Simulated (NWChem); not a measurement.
System: C2H2Cl2 cation, doublet; SMILES of the neutral closed-shell parent Cl/C=C/Cl

Here is an NWChem input.

```
start job
memory heap 200 mb stack 900 mb global 1100 mb
charge 1
geometry units angstroms
  Cl     0.044459    -2.108729     0.000000
  C     -0.462934    -0.523900     0.000000
  C      0.462934     0.523900     0.000000
  Cl    -0.044459     2.108729     0.000000
  H     -1.536954    -0.346593     0.000000
  H      1.536954     0.346593     0.000000
end
basis spherical
  * library def2-svp
end
dft
  odft
  mult 2
  xc slater vwn_5
  iterations 150
end
driver
  maxiter 120
end
task dft optimize
task dft freq
```

Output (shortened):

```
             Northwest Computational Chemistry Package (NWChem) 7.3.0
             --------------------------------------------------------

 C2H symmetry detected

                             Geometry "geometry" -> ""
                             -------------------------

 Output coordinates in angstroms (scale by  1.889725989 to convert to a.u.)

  No.       Tag          Charge          X              Y              Z
 ---- ---------------- ---------- -------------- -------------- --------------
    1 Cl                  17.0000     0.04677255    -2.10867895     0.00000000
    2 C                    6.0000    -0.46235893    -0.52440759     0.00000000
    3 C                    6.0000     0.46235893     0.52440759     0.00000000
    4 Cl                  17.0000    -0.04677255     2.10867895     0.00000000
    5 H                    1.0000    -1.53657281    -0.34827905     0.00000000
    6 H                    1.0000     1.53657281     0.34827905     0.00000000

 Effective nuclear repulsion energy (a.u.)     178.0209220021

      Symmetry information
      --------------------

 Group name             C2h
 Group number             21
 Group order               4
 No. of unique centers     3

                                Z-matrix (autoz)
                                --------

 Units are Angstrom for bonds and degrees for angles

      Type          Name      I     J     K     L     M      Value
      ----------- --------  ----- ----- ----- ----- ----- ----------
    1 Stretch                  1     2                       1.66407
    2 Stretch                  2     3                       1.39825
    3 Stretch                  2     5                       1.08856
    4 Stretch                  3     4                       1.66407
    5 Stretch                  3     6                       1.08856
    6 Bend                     1     2     3               120.78241
    7 Bend                     1     2     5               117.12705
    8 Bend                     2     3     4               120.78241
    9 Bend                     2     3     6               122.09054
   10 Bend                     3     2     5               122.09054
   11 Bend                     4     3     6               117.12705
   12 Torsion                  1     2     3     4         180.00000
   13 Torsion                  1     2     3     6           0.00000
   14 Torsion                  4     3     2     5           0.00000
   15 Torsion                  5     2     3     6         180.00000

                           NWChem Geometry Optimization
                           ----------------------------

[...]

      ----------------------
      Optimization converged
      ----------------------

  Step       Energy      Delta E   Gmax     Grms     Xrms     Xmax
  ---- ---------------- -------- -------- -------- -------- --------
@    3    -993.41681616 -7.0D-07  0.00005  0.00003  0.00068  0.00160
                                     ok       ok       ok       ok

                                Z-matrix (autoz)
                                --------

 Units are Angstrom for bonds and degrees for angles

[...]

 Rotational Constants
 --------------------
 A=   1.657405 cm-1  (  2.384583 K)
 B=   0.054046 cm-1  (  0.077759 K)
 C=   0.052339 cm-1  (  0.075303 K)

 Temperature                      =   298.15K
 frequency scaling parameter      =   1.0000

 Zero-Point correction to Energy  =   20.518 kcal/mol  (  0.032697 au)
 Thermal correction to Energy     =   23.384 kcal/mol  (  0.037265 au)
 Thermal correction to Enthalpy   =   23.976 kcal/mol  (  0.038208 au)

 Total Entropy                    =   69.637 cal/mol-K
   - Translational                =   39.577 cal/mol-K (mol. weight =  95.9534)
   - Rotational                   =   23.958 cal/mol-K (symmetry #  =        2)
   - Vibrational                  =    6.103 cal/mol-K

 Cv (constant volume heat capacity) =   13.750 cal/mol-K
   - Translational                  =    2.979 cal/mol-K
   - Rotational                     =    2.979 cal/mol-K
   - Vibrational                    =    7.791 cal/mol-K

[normal modes left out]

 ----------------------------------------------------------------------------
 Normal Eigenvalue ||           Projected Infra Red Intensities
  Mode   [cm**-1]  || [atomic units] [(debye/angs)**2] [(KM/mol)] [arbitrary]
 ------ ---------- || -------------- ----------------- ---------- -----------
    1       -0.000 ||    0.004187           0.097         4.082       2.553
    2        0.000 ||    0.004763           0.110         4.643       2.904
    3        0.000 ||    0.004399           0.101         4.288       2.682
    4        0.000 ||    0.001260           0.029         1.228       0.768
    5        0.000 ||    0.006236           0.144         6.080       3.802
    6        0.000 ||    0.010420           0.240        10.158       6.353
    7      165.808 ||    0.003657           0.084         3.565       2.230
    8      237.909 ||    0.008403           0.194         8.192       5.123
    9      364.144 ||    0.000000           0.000         0.000       0.000
   10      808.984 ||    0.055053           1.270        53.668      33.566
   11      837.273 ||    0.000000           0.000         0.000       0.000
   12      940.298 ||    0.000000           0.000         0.000       0.000
   13      973.016 ||    0.110523           2.550       107.743      67.387
   14     1180.682 ||    0.007718           0.178         7.524       4.706
   15     1215.238 ||    0.000000           0.000         0.000       0.000
   16     1460.122 ||    0.000000           0.000         0.000       0.000
   17     3086.269 ||    0.078603           1.813        76.626      47.925
   18     3089.518 ||    0.000000           0.000         0.000       0.000
 ----------------------------------------------------------------------------
```

Level: LDA (Slater exchange, VWN5)/def2-SVP, spin-unrestricted. In the optimisation the excess spin sits in au (C2h, its own frame). The spin multiplicity was typed, not searched, and may not be the lowest. No stability test was run on the SCF state.
